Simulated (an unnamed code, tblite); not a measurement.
Cost and result up the ladder for trans-Sn(SMe2)2F4 (C4H12F4S2Sn) (23 atoms). Charge 0, multiplicity 1. Geometry: PBE-D4/def2-SVP.

| atom | x (Å) | y (Å) | z (Å) |
| --- | --- | --- | --- |
| Sn1 | 0.002 | -0.003 | 0.000 |
| S2 | -1.289 | -2.286 | -0.378 |
| C3 | -0.727 | -3.061 | 1.177 |
| C4 | -0.090 | -2.964 | -1.575 |
| H5 | 0.364 | -2.899 | 1.269 |
| H6 | -1.001 | -4.134 | 1.175 |
| H7 | -1.242 | -2.518 | 1.991 |
| H8 | 0.928 | -2.813 | -1.168 |
| H9 | -0.319 | -4.030 | -1.764 |
| H10 | -0.202 | -2.361 | -2.495 |
| S11 | 1.285 | 2.285 | 0.381 |
| C12 | 0.084 | 2.968 | 1.574 |
| C13 | 0.731 | 3.061 | -1.175 |
| H14 | -0.933 | 2.819 | 1.164 |
| H15 | 0.316 | 4.033 | 1.764 |
| H16 | 0.192 | 2.363 | 2.494 |
| H17 | -0.360 | 2.902 | -1.272 |
| H18 | 1.007 | 4.133 | -1.173 |
| H19 | 1.247 | 2.517 | -1.988 |
| F20 | -1.599 | 1.146 | -0.334 |
| F21 | 1.604 | -1.150 | 0.333 |
| F22 | 0.453 | 0.064 | -1.937 |
| F23 | -0.450 | -0.070 | 1.936 |

The unnamed code on 4 threads of Arm Neoverse V2 on a shared host; xTB runs through tblite. Times are rough, summed over both states, and most runs start from the orbitals of an earlier one. PBE0-D4/def2-SVP serves as the yardstick here, not as an exact answer. The other state is a triplet.

In the def2 sets Sn takes a core potential; there is no spin–orbit coupling. The xTB rows come from tblite. HOMO above LUMO, or a gap near zero within one spin, warns that the state may not be the lowest or that an electron is smeared out.

xTB has no spin-polarisation term.

```csv
level,functions,wall time,vertical triplet (eV),difference from PBE0-D4/def2-SVP (eV),remarks
GFN2-xTB,71,–,2.34,-2.87,–
GFN1-xTB,83,–,2.62,-2.58,–
PBE-D4/def2-SVP,234,15 s,4.53,-0.67,gap within one spin near zero (triplet)
PBE0-D4/def2-SVP,234,25 s,5.20,0.00,–
```
